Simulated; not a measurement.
PBE against PBE0 for C2H8AlN, multiplicity 1. Each level is taken at its own relaxed geometries (where no basis is named, def2-TZVP; DFT functionals carry a dispersion term only where D3 is named).

The structure compared is the lowest at PBE0 among those that both levels reach and that pass the checks made (modes over 15 cm⁻¹, clear bonding, no singlet with degenerate open orbitals and, where defined, T1 under 0.022 for singlets or 0.03 for open shells and <S²> within 0.1 of the pure value). Its geometry at PBE0:

```xyz
12

C     -0.9013    -0.7235    -0.0836
Al     1.0056    -0.8966     0.3332
N      2.0366     0.5437     0.3446
C     -1.4054     0.6873    -0.3877
H     -1.1200    -1.3922    -0.9270
H     -1.4664    -1.1537     0.7541
H      1.7099    -2.2800     0.6727
H      1.7286     1.4830     0.1507
H      3.0231     0.5384     0.5479
H     -1.2421     1.3650     0.4552
H     -0.8918     1.1227    -1.2496
H     -2.4769     0.7061    -0.6104
```
Charge 0, spin multiplicity 1.

```
quantity                                                                                                               PBE   PBE0  PBE − PBE0
-------------------------------------------------------------------------------------------------------------------  -----  -----  ----------
CC[NH][AlH2] (C1) above C[CH2][AlH][NH2] (Cs) (kcal/mol)                                                              13.5   13.6        -0.1
formed Al–N (bonds: 1 Al–C, 2 Al–H, 1 Al–N, 1 C–C, 4 C–H, 1 C–N, 2 H–N) (C1) above C[CH2][AlH][NH2] (Cs) (kcal/mol)   30.5   30.6        -0.1
C[NH][AlH][CH3] (Cs) above C[CH2][AlH][NH2] (Cs) (kcal/mol)                                                            5.0    5.3        -0.4
formed Al–N (bonds: 2 Al–C, 1 Al–H, 1 Al–N, 5 C–H, 1 C–N, 2 H–N) (C1) above C[CH2][AlH][NH2] (Cs) (kcal/mol)          22.0   22.2        -0.2
C[N](C)[AlH2] (C2v) above C[CH2][AlH][NH2] (Cs) (kcal/mol)                                                            21.3   21.9        -0.6
CN[CH2][AlH2] (C1) above C[CH2][AlH][NH2] (Cs) (kcal/mol)                                                             49.1   50.2        -1.1
mean Al–H bond (Å)                                                                                                   1.598  1.589      +0.009
mean C–Al bond (Å)                                                                                                   1.972  1.960      +0.012
mean C–C bond (Å)                                                                                                    1.538  1.529      +0.009
mean C–H bond (Å)                                                                                                    1.103  1.096      +0.007
mean N–Al bond (Å)                                                                                                   1.785  1.771      +0.014
mean N–H bond (Å)                                                                                                    1.016  1.007      +0.009
```

Energy differences are electronic, without zero-point terms. The ab initio and DFT runs are restricted. Only some starts were tried; other isomers or loose complexes may lie lower. 

PBE0 is itself an approximate functional, so these are differences between two approximations. Differences are taken before rounding.
Bonds are judged by distance (1.2 times the sum of covalent radii, 1.32 for bridging hydrogen, 1.5 where pieces are held stiffly; atoms across a flat four-ring of two O, N, S or halogen bridges, and doubly bridged s-block atoms, are not joined).
